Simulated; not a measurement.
Values are calculated unless marked as measured or tabulated.
Removal energies from the radium ion Ra3+, [Hg] 6p(1/2: 2, 3/2: 3), by Delta-SCF beside the eigenvalue of the level emptied. Level of theory: Dirac Kohn-Sham, BLYP, spin-unpolarised, spherical densities, finite nucleus; Fermi nuclear charge, rms radius of each element as measured or else 0.836 A^(1/3) + 0.57 fm (a radial shooting solver on a logarithmic mesh with Libxc functionals). Sub-shells are occupied by j as written (lower j first in brackets).

6p3/2: final configuration [Hg] 6p(1/2: 2, 3/2: 2); Delta-SCF (eV) 42.286; -eigenvalue (eV) 37.008
6p1/2: final configuration [Hg] 6p(1/2: 1, 3/2: 3); Delta-SCF (eV) 48.999; -eigenvalue (eV) 43.227
6s1/2: final configuration [Xe] 4f14 5d10 6s1 6p(1/2: 2, 3/2: 3); Delta-SCF (eV) 64.011; -eigenvalue (eV) 57.706
5d5/2: final configuration [Xe] 4f14 5d(3/2: 4, 5/2: 5) 6s2 6p(1/2: 2, 3/2: 3); Delta-SCF (eV) 99.344; -eigenvalue (eV) 90.348

Cost: 5 timed runs behind this needed 0.13 to 0.17 s of wall time each (median 0.13 s), on one thread (processor not recorded).
